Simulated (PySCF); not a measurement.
Compound: C5H12GeSi.
Structure used (PBE0-D3(BJ)/def2-SVP), in Å, numbered top down from 1:
```
atom  x, y, z in Å
C1    -1.620    1.362   -0.597
C2    -1.808   -0.141   -0.421
C3    -1.958   -0.536    1.045
Ge4   -0.323   -1.125   -1.255
C5     1.280   -0.615   -0.348
C6     2.268   -0.238    0.270
Si7    3.746    0.330    1.192
H8    -0.700    1.707   -0.098
H9    -2.464    1.917   -0.153
H10   -1.552    1.651   -1.657
H11   -2.710   -0.459   -0.974
H12   -2.117   -1.619    1.171
H13   -2.818   -0.020    1.503
H14   -1.061   -0.260    1.623
H15   -0.489   -2.648   -1.102
H16   -0.157   -0.760   -2.741
H17    4.717    0.962    0.251
H18    3.337    1.330    2.221
H19    4.398   -0.830    1.867
```

Computed with PySCF at PBE0/pcSseg-1, non-relativistic, on one gas-phase PBE0-D3(BJ)/def2-SVP geometry that isn't relaxed in the solvent. The solvent is an IEF-PCM continuum (Bondi radii, 1.10 Å for H, scaled by 1.2). Specific hydrogen bonds and non-electrostatic terms are outside this model. Spin–orbit coupling is left out although an atom past zinc is present.

```json
{"run": "gas", "E − E(gas) (kcal/mol)": "0.00", "HOMO (eV)": "-7.74", "HOMO–LUMO gap (eV)": "7.35", "dipole (D)": "1.26"}
{"run": "P", "E − E(gas) (kcal/mol)": "-1.34", "HOMO (eV)": "-7.72", "HOMO–LUMO gap (eV)": "7.31", "dipole (D)": "1.52"}
{"run": "Q", "E − E(gas) (kcal/mol)": "-0.83", "HOMO (eV)": "-7.72", "HOMO–LUMO gap (eV)": "7.33", "dipole (D)": "1.42"}
```

Question: The runs were made in benzene and chloroform. Which run belongs to which solvent?

Answer: P = chloroform, Q = benzene. The dielectric constants are 2.271 (benzene), 4.711 (chloroform), and the energy falls further as ε rises. In this model the ground state sees the solvent through ε alone.

Question: How constant is the ratio of the lowering to (ε − 1)/(2ε + 1)?

Answer: 
| solvent | (ε − 1)/(2ε + 1) | E − E(gas) (kcal/mol) | ratio (kcal/mol) | polarisation term (kcal/mol) |
| --- | --- | --- | --- | --- |
| benzene | 0.229 | -0.83 | -3.6 | -0.88 |
| chloroform | 0.356 | -1.34 | -3.8 | -1.48 |

The ratio changes by +4.2 % in size from benzene to chloroform. The polarisation term is half the interaction of the solute with the induced surface charges.

Cost: 3 timed runs behind this (PBE0/pcSseg-1 NMR shielding; inputs of 19 atoms) needed 39 to 42 s of wall time each, on one thread of Arm Neoverse V2. The hosts were shared, so the times are rough.
